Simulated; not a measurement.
Yb, configuration [Xe] 4f14 6s2. All-electron calculation, scalar-relativistic Kohn-Sham, exchange-only LDA, spin-polarised, spherical densities, finite nucleus; Fermi nuclear charge, rms radius 5.3108 fm. Program: a radial shooting solver on a logarithmic mesh with Libxc functionals.

Unscreened Slater integrals over Kohn-Sham orbitals (eV). They are taken over the spin-up orbitals.

integral,value
"F0(4f,4f)",32.849
"F2(4f,4f)",15.097
"F4(4f,4f)",9.3817
"F6(4f,4f)",6.7254
"F0(4f,6s)",8.1587
"G3(4f,6s)",0.25834
"F0(4f,5p)",20.275
"F2(4f,5p)",6.7462
"G2(4f,5p)",3.6547
"G4(4f,5p)",2.7534
"F0(4f,5s)",23.338
"G3(4f,5s)",4.3582
"F0(6s,6s)",6.1843
"F0(6s,5p)",7.8652
"G1(6s,5p)",0.53999
"F0(6s,5s)",7.9770
"G0(6s,5s)",0.26076
"F0(5p,5p)",16.879
"F2(5p,5p)",8.9951
"F0(5p,5s)",18.312
"G1(5p,5s)",12.037
"F0(5s,5s)",20.266

Timing: the run behind this took 5.8 s of wall time on one thread (processor not recorded).
